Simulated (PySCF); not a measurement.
Intended: H$_{3}$O$_{4}$Si, charge -1, singlet, geometry from GFN2-xTB (a state made from the parent by changing its charge) (in this run its highest filled SCF level lies above zero, so its values depend strongly on the basis, on diffuse functions most of all), CCSD/STO-3G (PySCF).

Here is a job for PySCF.
```python
from pyscf import gto, scf, cc

mol = gto.M(
    atom='''
O    -1.31458623    0.85705879    0.59934530
Si   -0.10770872    0.07022187    0.04910649
O    -0.46239347   -1.27023875   -0.90634213
O     0.95474061    0.92571550   -0.93823848
O     0.93878283   -0.58851749    1.19210076
H    -1.07793761   -1.02365804   -1.58764814
H     1.21195533    1.73324700   -0.50741603
H     0.44155444   -1.08483948    1.83264969
''',
    basis='sto-3g',
    verbose=4,
)

mf = scf.RHF(mol)
mf.kernel()

mycc = cc.CCSD(mf)
mycc.kernel()
print('E(CCSD) = %.10f' % mycc.e_tot)
mf.analyze()
```

The log (banner, timings and long lists left out):

```
Traceback (most recent call last):
  File "input.py", line 3, in <module>
  File "site-packages/pyscf/gto/mole.py", line 119, in M
  File "site-packages/pyscf/gto/mole.py", line 2604, in build
  File "site-packages/pyscf/gto/mole.py", line 2392, in nelec
RuntimeError: Electron number 49 and spin 0 are not consistent
Note mol.spin = 2S = Nalpha - Nbeta, not 2S+1
```

Problem. Why isn't this the intended calculation, and what should change?

Solution. The charge was left out. The program stops before any SCF cycle: `RuntimeError: Electron number 49 and spin 0 are not consistent`. Mend: charge=-1.
```diff
     basis='sto-3g',
+    charge=-1,
 )
```
The mended run converges to -582.76925 Eh.
